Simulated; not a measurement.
Q: Coherent X-ray form factor from a spherical all-electron density. All-electron calculation, Dirac Kohn-Sham, PBEsol, spin-unpolarised, spherical densities, finite nucleus; Fermi nuclear charge, rms radius of each element as measured or else 0.836 A^(1/3) + 0.57 fm. Program: a radial shooting solver on a logarithmic mesh with Libxc functionals.

sin(theta)/lambda (1/angstrom),f0 (electrons)
0.05,83.982
0.1,81.209
0.15,77.351
0.2,73.104
0.25,68.939
0.3,65.064
0.4,58.244
0.5,52.384
0.6,47.285
0.8,39.086
1,32.887
1.25,26.819
1.5,22.136
2,16.397

The species is in the configuration that NIST lists as its ground one. Which atom or ion scatters so?

A: The francium ion Fr2+, [Hg] 6p5. Extrapolating in s^2 from the first two rows gives f0(0) = 84.9, near the electron count 85; among species with that count, the fall with angle is slower the higher Z, and the table is that of Z = 87; from so few rows the species is fixed only to a neighbour or two.

Time and hardware: the calculation behind this took 0.2 s of wall time on one thread (processor not recorded).
